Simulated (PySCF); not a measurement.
SMILES CC(C)n1ncc([SiH3])n1, C5H11N3Si

Molfile (atoms numbered from 1):
```
C5H11N3Si
     RDKit          3D

 20 20  0  0  0  0  0  0  0  0999 V2000
   -2.2849   -0.6207   -0.9190 C   0  0  0  0  0  0  0  0  0  0  0  0
   -1.5174    0.4645   -0.1691 C   0  0  0  0  0  0  0  0  0  0  0  0
   -2.2096    0.8437    1.1373 C   0  0  0  0  0  0  0  0  0  0  0  0
   -0.1884   -0.0090    0.1208 N   0  0  0  0  0  0  0  0  0  0  0  0
    0.0356   -1.0712    0.8557 N   0  0  0  0  0  0  0  0  0  0  0  0
    1.3529   -1.1734    0.8930 C   0  0  0  0  0  0  0  0  0  0  0  0
    1.9093   -0.1226    0.1457 C   0  0  0  0  0  0  0  0  0  0  0  0
    3.6894    0.3230   -0.2105 Si  0  0  0  0  0  4  0  0  0  0  0  0
    0.8844    0.5893   -0.3238 N   0  0  0  0  0  0  0  0  0  0  0  0
   -2.3401   -1.5176   -0.3071 H   0  0  0  0  0  0  0  0  0  0  0  0
   -3.2924   -0.2813   -1.1419 H   0  0  0  0  0  0  0  0  0  0  0  0
   -1.7833   -0.8651   -1.8526 H   0  0  0  0  0  0  0  0  0  0  0  0
   -1.3825    1.3473   -0.8025 H   0  0  0  0  0  0  0  0  0  0  0  0
   -3.2130    1.2096    0.9379 H   0  0  0  0  0  0  0  0  0  0  0  0
   -1.6508    1.6211    1.6534 H   0  0  0  0  0  0  0  0  0  0  0  0
   -2.2702   -0.0288    1.7832 H   0  0  0  0  0  0  0  0  0  0  0  0
    1.8413   -1.9612    1.4281 H   0  0  0  0  0  0  0  0  0  0  0  0
    4.0207    1.5837    0.4558 H   0  0  0  0  0  0  0  0  0  0  0  0
    4.5110   -0.7649    0.3294 H   0  0  0  0  0  0  0  0  0  0  0  0
    3.8829    0.4444   -1.6555 H   0  0  0  0  0  0  0  0  0  0  0  0
  1  2  1  0
  2  3  1  0
  2  4  1  0
  4  5  1  0
  5  6  2  0
  6  7  1  0
  7  8  1  0
  7  9  2  0
  9  4  1  0
  1 10  1  0
  1 11  1  0
  1 12  1  0
  2 13  1  0
  3 14  1  0
  3 15  1  0
  3 16  1  0
  6 17  1  0
  8 18  1  0
  8 19  1  0
  8 20  1  0
M  END
```

Level of theory: PySCF 2.14.0, GIAO KT3/cc-pVDZ magnetisability, non-relativistic, IEF-PCM water. Geometry: GFN2-xTB.

Task: How diamagnetic is it, and how anisotropic?

Result: Isotropic -1485 × 10⁻³⁰ J/T², or -89.4 × 10⁻⁶ cm³/mol; principal values -2012, -1261, -1182 × 10⁻³⁰ J/T², anisotropy 794 × 10⁻³⁰ J/T² (root of half the summed squared differences of the principal values). The susceptibility is in cgs units.

Task: Split it along the inertial axes a, b, c into diamagnetic and paramagnetic parts about the centre of mass, with the quadrupole moment.

Result: 
```
axis  χ (10⁻⁶ cm³/mol)  diamagnetic (10⁻⁶ cm³/mol)  paramagnetic (10⁻⁶ cm³/mol)  summed x² of all electrons (Å²)  quadrupole Θ (D Å)
   a             -75.0                      -469.7                        394.7                            390.2               +8.99
   b             -72.1                     -1870.8                       1798.7                             60.0               -5.06
   c            -121.2                     -1910.1                       1788.9                             50.7               -3.93
```
Anisotropies 2χaa − χbb − χcc = +43.2 and 2χbb − χaa − χcc = +52.0 × 10⁻⁶ cm³/mol. Θ is traceless in Buckingham's convention.

Run time: the PySCF run behind this (20 atoms in its input) took 30 s of wall time on one thread of Arm Neoverse V2, with a peak memory of 0.81 GiB. The host was shared with other jobs.
